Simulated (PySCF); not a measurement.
Molecule: `P[SiH2][SiH2]NC`, CH₁₀NPSi₂.

Geometry (Å), atoms numbered from 1 in this order:
```xyz
15

C    -2.8741    0.5093    0.3665
N    -1.5956    0.2066   -0.2327
Si   -0.1397   -0.0923    0.6576
Si    1.6655    0.0571   -0.8300
P     3.5686   -0.4707    0.2934
H    -3.4882    1.1367   -0.3009
H    -3.4729   -0.3838    0.6321
H    -2.7240    1.0852    1.2935
H    -1.6623   -0.1820   -1.1667
H    -0.0288    0.9480    1.7278
H    -0.0544   -1.4249    1.3575
H     1.8171    1.4604   -1.3271
H     1.4287   -0.8242   -2.0204
H     3.2202   -1.8510    0.4165
H     4.3432   -0.6781   -0.8887
```

Geometry PBE0-D3(BJ)/def2-SVP throughout; GIAO in PySCF 2.14.0 with density-fitted response routines, gas phase, one conformer, non-relativistic; equivalent atoms averaged; functional PBE0.

For orientation, STO-3G gives these absolute shieldings σ: C1 198.2, N2 337.2, Si3 556.0, Si4 574.3, P5 732.4, H10/H11 30.49, H12/H13 31.06, H14/H15 32.54, H9 35.52 ppm.

A run gave: C1 165.5, N2 275.5, Si3 460.7, Si4 502.6, P5 662.6, H10/H11 27.80, H12/H13 28.98, H14/H15 31.24, H9 34.32 ppm (absolute shieldings σ).

Problem. Which basis set was used in that run?
A. 6-311+G(2d,p)
B. def2-TZVP
C. 6-31G
D. pcSseg-1

Solution. C. Si4 tells them apart best: 6-31G gives 502.6, def2-TZVP gives 418.5, pcSseg-1 gives 435.0, 6-311+G(2d,p) gives 427.7 ppm.

Wall-clock times with 15 atoms in the input: PBE0/STO-3G NMR shielding, 4.4 s; PBE0/6-31G NMR shielding, 8.6 s; PBE0/pcSseg-1 NMR shielding, 17 s; PBE0/def2-TZVP NMR shielding, 35 s; PBE0/6-311+G(2d,p) NMR shielding, 36 s. They ran on one thread (processor not recorded). The times give a sense of scale, and aren't a controlled comparison.
